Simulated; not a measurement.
Input file:

```yaml
crystal:
  periodic: [false, false, false]
  atoms:
    - { symbol: Ge, position_ang: [0.000764, 0.0, -0.394737] }
    - { symbol: H, position_ang: [-0.000382, -4.0e-06, 2.365179] }
    - { symbol: Cl, position_ang: [2.021271, 0.000135, -1.157807] }
    - { symbol: Cl, position_ang: [-1.009666, 1.749775, -1.157637] }
    - { symbol: Cl, position_ang: [-1.009438, -1.749907, -1.157635] }
    - { symbol: Si, position_ang: [-0.000134, -1.0e-06, 3.837084] }
    - { symbol: H, position_ang: [-0.756931, -1.17843, 4.316767] }
    - { symbol: H, position_ang: [1.398956, -0.066275, 4.316346] }
    - { symbol: H, position_ang: [-0.64214, 1.244705, 4.316739] }
magnetization:
  spin_polarized: true
  initial_magnetization: 1
basis:
  gaussian: { orbitals: def2-SVP }
hamiltonian:
  xc: hf
relax:
  f_tol: 0.03
  max_steps: 50
output:
  orbitals: {}
```

Run as:

```bash
$ dft run input.yaml --threads 4 --pin off --max-ram 5120MiB --backend cpu --events-out ev --progress --plain --runs-dir out
```

Hardware: 4 threads of AMD EPYC 7571, with other jobs on the host.

Problem. Roughly how long does this run take, and how much memory?

Solution. 59 s, with a peak of 0.5 GiB, for 9 ionic steps.
